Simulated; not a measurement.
Harmonic frequencies (cm⁻¹) at PBE0-D4/def2-TZVP from the program: 41, 60, 105, 105, 301, 489, 493, 658, 725, 748, 863, 915, 951, 954, 956, 973, 1263, 1356, 1404, 1458, 1469, 2239, 2243, 2257, 3053, 3115, 3160.

Each molecule was computed in one conformer, which needn't be the lowest.

Q: Which molecule is it?
A. `B[SiH](F)OC`
B. `FCOB[SiH3]`
C. `BC[SiH](O)F`
D. `CB(F)O[SiH3]`

A: D.

Wall-clock times of runs on species here: PBE0-D4/def2-TZVP vibrational analysis (4 runs), 2 to 2.7 min each. They ran on 4 threads of Arm Neoverse V1 or virtual AMD Turin (where recorded). Some shared hosts; development build.
